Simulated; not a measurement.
The numbers below are computed, except where a source is named.
Isoelectronic series with 10 electrons, each ion in its NIST ground configuration. Level of theory: scalar-relativistic Kohn-Sham, r2SCAN, spin-unpolarised, spherical densities, finite nucleus; meta-GGA in the generalised Kohn-Sham scheme; Fermi nuclear charge, rms radius of each element as measured or else 0.836 A^(1/3) + 0.57 fm (a radial shooting solver on a logarithmic mesh with Libxc functionals). Total energies (hartree) and mean radii <r> (bohr):

ion    configuration  E (hartree)       2p       2s
Ne              [Ne]   -129.08272   0.9737   0.8952
Fe16+           [Ne]  -1148.90432   0.2304   0.2620
Se24+           [Ne]  -2057.12788   0.1671   0.1919
Mo32+           [Ne]  -3241.91167   0.1308   0.1505
Sn40+           [Ne]  -4715.56550   0.1070   0.1229
Ce48+           [Ne]   -6494.3557  0.09027   0.1032
Dy56+           [Ne]   -8599.4634  0.07777  0.08818
W64+            [Ne]  -11058.6669  0.06805  0.07631
Pb72+           [Ne]  -13908.4327  0.06026  0.06659
Th80+           [Ne]  -17197.1174  0.05385  0.05841
Cf88+           [Ne]  -20992.7573  0.04847  0.05133
Sg96+           [Ne]  -25389.0565  0.04388  0.04505

Estimate the row of Ar8+ ([Ne]).

Answer. E (hartree) -508.22593; 2p 0.3692; 2s 0.4078.

Cost: 13 timed runs behind this took 0.03 to 0.04 s of wall time each (median 0.04 s), on one thread (processor not recorded).
